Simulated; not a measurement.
Another site gives an ion 2.96 eV lower (`c1cc[nH+]cc1`) at the level frozen-core CCSD(T)/cc-pVTZ // PBE0-D4/def2-TZVP.

A geometry relaxed with PBE0-D4/def2-TZVP, charge 1, multiplicity 1:

```xyz
12

H     -0.6841    -1.6574     0.8945
C      0.9986    -0.7944    -0.0346
H     -0.7625    -1.6833    -0.7748
C     -0.6548     1.4217     0.0087
C      1.4837     0.4925    -0.0773
C     -0.4320    -0.9977     0.0357
H     -2.3405     0.0892     0.1085
H      2.5472     0.6987    -0.1304
N      0.6728     1.5537    -0.0557
H      1.6643    -1.6508    -0.0526
C     -1.2614     0.1875     0.0563
H     -1.2313     2.3403     0.0216
```

Write the SMILES of this molecule.

`C1=CN=C[CH+]C1`
